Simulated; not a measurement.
Consider the redistribution: `C[N]=[Mo]([F])([Cl])([Cl])[Cl]` + `[OH][Zr]([F])([F])[SeH]` → `C[N]=[Mo]([OH])([F])([Cl])[Cl]` + `[F][Zr]([F])([Cl])[SeH]`.

Calculated with an electronic-structure code (gas phase, PBE0-D4/def2-TZVP geometries, no zero-point term in ΔE). CCSD(T)/CBS is the MP2 limit (def2-TZVPP, def2-QZVPP) plus CCSD(T) − MP2 in def2-TZVPP, frozen cores. DFT in def2-TZVPP. B3LYP here is the variant with VWN-RPA as its local correlation; programs differ in this. def2 core potentials past Kr. For Mo, Se, Zr outer-core shells are correlated without core-valence functions, which leaves a few kJ/mol of doubt a bond. Scalar relativity is left out up to krypton. Each species was taken in one conformer, which may not be the lowest.

| level | ΔE (kcal/mol) | difference from CCSD(T)/CBS |
| --- | --- | --- |
| PBE-D4 | 4.8 | 0.6 |
| r2SCAN-D4 | 4.4 | 0.2 |
| PBE0-D4 | 5.5 | 1.3 |
| B3LYP-D4 | 6.1 | 1.9 |
| ωB97X-V | 5.8 | 1.6 |
| ωB97M-V | 6.1 | 1.9 |
| B2PLYP | 4.9 | 0.7 |
| PBE | 4.7 | 0.5 |
| r2SCAN | 4.3 | 0.1 |
| PBE0 | 5.3 | 1.1 |
| B3LYP | 5.8 | 1.6 |
| HF/def2-TZVPP | 8.6 | 4.4 |
| MP2/def2-TZVPP | 4.6 | 0.4 |
| SCS-MP2/def2-TZVPP | 4.2 | 0.0 |
| CCSD/def2-TZVPP | 4.8 | 0.6 |
| CCSD(T)/def2-TZVPP | 3.6 | -0.6 |
| HF/def2-QZVPP | 9.1 | 4.9 |
| MP2/def2-QZVPP | 5.1 | 0.9 |
| SCS-MP2/def2-QZVPP | 4.7 | 0.5 |
| HF/CBS(def2) | 9.1 | 4.9 |
| MP2/CBS(def2) | 5.2 | 1.0 |
| CCSD/CBS(def2) | 5.4 | 1.2 |
| CCSD(T)/CBS | 4.2 | 0 |

Largest T1 diagnostic among the species: 0.021, so the coupled-cluster value is less sure than usual.

In def2-TZVPP, CCSD(T) changes the Hartree–Fock value by −5.1 kcal/mol (the triples alone add −1.2 kcal/mol) and MP2 changes it by −4.1 kcal/mol.

CCSD(T)/CBS has its own doubt, a few kJ/mol and more with outer-core shells, so smaller differences from it don't rank the levels.

Wall-clock times of runs on species here (6 to 11 atoms): PBE-D4/def2-TZVPP single point (4 runs), 2 to 16 s each on 2 to 4 threads, plus one NVIDIA H100 GPU for 2 of the runs; PBE0-D4/def2-TZVP vibrational analysis (3 runs), 83 s to 2.2 min each on 2 to 4 threads, plus one NVIDIA H100 GPU for 2 of the runs. They ran on AMD EPYC 7R13 or Arm Neoverse V1. The hosts and some GPUs were shared, so the times are rough. The program was a development build.
